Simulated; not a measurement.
Reactions of C₂H₅BClN (`CC(=N)BCl`).

Gas-phase electronic energies from the program, PBE0-D4/def2-TZVP geometries. CBS: MP2 limit from def2 TZ/QZ plus the TZ coupled-cluster correction, frozen cores. This one scheme is used for every species. DFT in def2-TZVPP. B3LYP here is the variant with VWN-RPA as its local correlation; programs differ in this. For Ge, Se outer-core shells are correlated without core-valence functions, which leaves a few kJ/mol of doubt a bond. Scalar relativity is left out up to krypton. One conformer a species, not always the lowest.

```json
{"reaction": "`CC(=N)BCl` + H–F → `CC(=N)F` + `BCl`", "CCSD(T)/CBS(def2) (kJ/mol)": "41"}
{"reaction": "`CC(=N)BCl` + `C[SeH]` → `C[Se]BCl` + `CC=N`", "CCSD(T)/CBS(def2) (kJ/mol)": "?"}
{"reaction": "`CC(=N)BCl` + `C[O][GeH3]` → `ClBC[O][GeH3]` + `CC=N`", "CCSD(T)/CBS(def2) (kJ/mol)": "6"}
{"reaction": "`CC(=N)BCl` + `[AlH3]` → `[AlH2][BH]Cl` + `CC=N`", "CCSD(T)/CBS(def2) (kJ/mol)": "34"}
{"reaction": "`CC(=N)BCl` + `OCS` → `SCOBCl` + `CC=N`", "CCSD(T)/CBS(def2) (kJ/mol)": "-141"}
{"reaction": "`CC(=N)BCl` + H₂O → `CC(=N)O` + `BCl`", "CCSD(T)/CBS(def2) (kJ/mol)": "12"}
{"reaction": "`CC(=N)BCl` + `C[SiH2]N` → `N[SiH2]CBCl` + `CC=N`", "CCSD(T)/CBS(def2) (kJ/mol)": "?"}
```

**Question.** Fill in the missing values. (Best estimate.)

**Answer.** The calculation gave: `CC(=N)BCl` + `C[SeH]` → `C[Se]BCl` + `CC=N`: -78.7 kJ/mol; `CC(=N)BCl` + `C[SiH2]N` → `N[SiH2]CBCl` + `CC=N`: -21.2 kJ/mol.

Largest T1 diagnostic: 0.013, for `CC(=N)O`.

Wall-clock times of runs on species here (2 to 12 atoms): PBE0-D4/def2-TZVPP single point (17 runs), 0.15 to 3.8 s each; PBE0-D4/def2-TZVP relaxation (17 runs), 0.76 to 76 s each; CCSD(T)/def2-TZVPP single point (17 runs), 0.25 s to 3 min each; PBE0-D4/def2-TZVP vibrational analysis (14 runs), 0.8 to 96 s each. They ran on 2 to 4 threads of various Arm Neoverse and Intel Xeon processors (where recorded). Some hosts were shared, so the times are rough. The program was a development build.
